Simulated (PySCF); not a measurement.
Isomers of C4H6F2O2Si, mass 152.011 u with the commonest isotopes. Method: CAM-B3LYP/def2-SVPD in PySCF (dipole) on a GFN2-xTB geometry, gas phase. One conformer each, none proved a minimum here; rigid rotors.

**Question.** Order these by rotational constant A, smallest first.
A. `[CH3:1][C:2]([SiH2:3][O:4][CH:5]=[O:6])=[C:7]([F:8])[F:9]` with C1–C2–Si3–O4 17°, C2–Si3–O4–C5 -74°, Si3–O4–C5–O6 1°
B. `[OH:1][SiH2:2][O:3][C:4]1=[C:5]([CH2:6][F:7])[C@H:8]1[F:9]` with H–O1–Si2–O3 34°, O1–Si2–O3–C4 177°, Si2–O3–C4–C5 -8°, C4–C5–C6–F7 -7°
C. `[O:1]=[C:2]([OH:3])[Si@H:4]([F:5])[CH2:6]/[CH:7]=[CH:8]\[F:9]` with O1–C2–O3–H -1°, O1–C2–Si4–F5 98°, C2–Si4–C6–C7 167°, Si4–C6–C7–C8 94°
D. `[CH3:1][O:2][SiH2:3][C:4]([CH:5]=[O:6])=[C:7]([F:8])[F:9]` with C1–O2–Si3–C4 74°, O2–Si3–C4–C5 -58°, Si3–C4–C5–O6 -2°

**Answer.** B (1721 MHz), D (2200 MHz), C (2638 MHz), A (2812 MHz).

**Question.** Order these by radius of gyration √(Σ m r²/M), largest first.
A. `[OH:1][SiH2:2][O:3][C:4]1=[C:5]([CH2:6][F:7])[C@H:8]1[F:9]` with H–O1–Si2–O3 34°, O1–Si2–O3–C4 177°, Si2–O3–C4–C5 -8°, C4–C5–C6–F7 -7°
B. `[O:1]=[C:2]([OH:3])[Si@H:4]([F:5])[CH2:6]/[CH:7]=[CH:8]\[F:9]` with O1–C2–O3–H -1°, O1–C2–Si4–F5 98°, C2–Si4–C6–C7 167°, Si4–C6–C7–C8 94°
C. `[CH3:1][C:2]([SiH2:3][O:4][CH:5]=[O:6])=[C:7]([F:8])[F:9]` with C1–C2–Si3–O4 17°, C2–Si3–O4–C5 -74°, Si3–O4–C5–O6 1°
D. `[CH3:1][O:2][SiH2:3][C:4]([CH:5]=[O:6])=[C:7]([F:8])[F:9]` with C1–O2–Si3–C4 74°, O2–Si3–C4–C5 -58°, Si3–C4–C5–O6 -2°

**Answer.** B (2.451 Å), A (2.417 Å), C (2.319 Å), D (2.256 Å).

**Question.** Order these by rotational constant C, largest first.
A. `[OH:1][SiH2:2][O:3][C:4]1=[C:5]([CH2:6][F:7])[C@H:8]1[F:9]` with H–O1–Si2–O3 34°, O1–Si2–O3–C4 177°, Si2–O3–C4–C5 -8°, C4–C5–C6–F7 -7°
B. `[CH3:1][O:2][SiH2:3][C:4]([CH:5]=[O:6])=[C:7]([F:8])[F:9]` with C1–O2–Si3–C4 74°, O2–Si3–C4–C5 -58°, Si3–C4–C5–O6 -2°
C. `[CH3:1][C:2]([SiH2:3][O:4][CH:5]=[O:6])=[C:7]([F:8])[F:9]` with C1–C2–Si3–O4 17°, C2–Si3–O4–C5 -74°, Si3–O4–C5–O6 1°
D. `[O:1]=[C:2]([OH:3])[Si@H:4]([F:5])[CH2:6]/[CH:7]=[CH:8]\[F:9]` with O1–C2–O3–H -1°, O1–C2–Si4–F5 98°, C2–Si4–C6–C7 167°, Si4–C6–C7–C8 94°

**Answer.** B (680.6 MHz), C (641.6 MHz), D (601.8 MHz), A (581.8 MHz).

```
                 SMILES  point group  Ia (u·Å²)  Ib (u·Å²)  Ic (u·Å²)      κ  μa (D)  μb (D)  μc (D)
 O=C(O)[Si@H](F)C/C=C\F           C1     191.57     794.69     839.80  -0.97    0.38    0.06    0.48
   CC([SiH2]OC=O)=C(F)F           C1     179.70     668.06     787.73  -0.89    0.80    0.31    1.55
   CO[SiH2]C(C=O)=C(F)F           C1     229.71     574.90     742.56  -0.74    0.70    0.13    0.02
O[SiH2]OC1=C(CF)[C@H]1F           C1     293.68     613.81     868.59  -0.58    0.01    0.30    0.69
```

Time and hardware: 4 timed runs behind this (TDDFT CAM-B3LYP/def2-SVPD; inputs of 15 atoms) took 86 s to 2.2 min of wall time each, on one thread of various Arm Neoverse processors (where recorded). Some hosts were shared with other jobs.
